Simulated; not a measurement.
Computed with an electronic-structure code on PBE0-D4/def2-TZVP structures; ΔE is electronic, products minus reactants. CCSD(T)/CBS adds triple-zeta CCSD(T) − MP2 to the extrapolated MP2 energy (def2 sets, frozen cores). This one scheme is used for every species. Functionals use def2-TZVPP. B3LYP here is the variant with VWN-RPA as its local correlation; programs differ in this. One conformer a species, not always the lowest.

Reaction (formal exchange of groups at the Si–C bond): `C=C[SiH]1CN1` + CH₃SH → `C1N[SiH2]1` + `C=CCS`

```tsv
level	ΔE (kcal/mol)	difference from CCSD(T)/CBS
PBE-D4	7.9	-0.1
r2SCAN-D4	8.5	0.5
ωB97M-V	8.3	0.3
PBE	7.6	-0.4
r2SCAN	8.4	0.4
B3LYP	7.9	-0.1
MP2/def2-TZVPP	7.8	-0.2
CCSD/def2-TZVPP	7.8	-0.2
SCS-MP2/def2-QZVPP	7.7	-0.3
HF/CBS(def2)	7.9	-0.1
CCSD(T)/CBS	8.0	0
```

Largest T1 diagnostic among the species: 0.012.

CCSD(T)/CBS has its own doubt, a few kJ/mol and more with outer-core shells, so smaller differences from it don't rank the levels.

Wall-clock times of runs on species here: PBE0-D4/def2-TZVP vibrational analysis (3 runs), 7.5 to 87 s each. They ran on 2 to 4 threads of Arm Neoverse V1 or Intel Xeon 6975P-C (where recorded). Some shared hosts; development build.
